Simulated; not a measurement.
Consider the substitution at a C–Cl bond: `[CH3][Zn][CH2]Cl` + H–F → `[CH3][Zn][CH2]F` + HCl.

Isolated molecules relaxed with PBE0-D4/def2-TZVP; ΔE leaves out vibrations. CCSD(T)/CBS adds triple-zeta CCSD(T) − MP2 to the extrapolated MP2 energy (def2 sets, frozen cores). This one scheme is used for every species. Functionals use def2-TZVPP. B3LYP here is the variant with VWN-RPA as its local correlation; programs differ in this. Scalar relativity is left out up to krypton. Each species was taken in one conformer, which may not be the lowest.

`[CH3][Zn][CH2]Cl`:

Cartesian coordinates in Å:
```
C -1.327 0.248 1.437
Zn -0.098 -0.093 -0.019
C 1.188 -0.381 -1.466
Cl 2.495 0.840 -1.221
H -0.991 1.098 2.035
H -2.327 0.474 1.059
H -1.402 -0.620 2.095
H 0.790 -0.210 -2.466
H 1.671 -1.357 -1.455
```

H–F:

Z-matrix (Å, degrees):
```
F
H 1 0.920
```

`[CH3][Zn][CH2]F`:

```xyz
9

C     0.451    0.723   -1.775
Zn    0.049    0.040   -0.006
C    -0.386   -0.673    1.780
F    -1.494   -1.530    1.681
H    -0.236    0.308   -2.518
H     1.469    0.461   -2.075
H     0.361    1.812   -1.805
H    -0.646    0.111    2.500
H     0.433   -1.253    2.219
```

HCl:

Cartesian coordinates in Å:
```
Cl 0.200 -0.574 0.199
H -0.200 0.574 -0.199
```

Question: Is it downhill or uphill in electronic energy at CCSD(T)/CBS, and by how much? (An estimate is asked.)

Answer: Computed: Uphill: ΔE = +51.0 kJ/mol.

Question: What do these levels give: B3LYP-D4, r2SCAN, MP2/def2-TZVPP, SCS-MP2/def2-TZVPP, SCS-MP2/def2-QZVPP, HF/CBS(def2)? (Estimate.)

Answer: Computed: B3LYP-D4 36.4, r2SCAN 38.3, MP2/def2-TZVPP 55.3, SCS-MP2/def2-TZVPP 47.3, SCS-MP2/def2-QZVPP 50.9, HF/CBS(def2) 32.6 kJ/mol.

Largest T1 diagnostic among the species: 0.013.

From PBE to PBE0 (25 % exact exchange), in def2-TZVPP and without D4, ΔE moves by +4.5 kJ/mol. The D4 term adds +5.1 kJ/mol with B3LYP and +2.7 kJ/mol with PBE0; it sums over pairs of atoms, weighted by their polarisabilities, and B3LYP, whose exchange is more repulsive, gets the larger term.

Wall times of runs on species here (2 to 9 atoms): CCSD(T)/def2-TZVPP single point (2 runs), 0.25 s each on 2 threads; CCSD(T)/def2-QZVPP single point (2 runs), 0.75 to 0.95 s each on 2 threads; PBE0-D4/def2-TZVPP single point (4 runs), 0.15 to 5.5 s each on 2 to 4 threads; PBE0-D4/def2-TZVP vibrational analysis (2 runs), 1.2 to 1.5 s each on 2 threads; B3LYP-D4/def2-TZVPP single point (4 runs), 0.25 to 8 s each on 2 to 4 threads; PBE0-D4/def2-TZVP relaxation (4 runs), 0.65 to 33 s each on 2 to 4 threads. They ran on Arm Neoverse N1 or Intel Xeon 6975P-C (where recorded). Some hosts were shared, and the program was a development build.
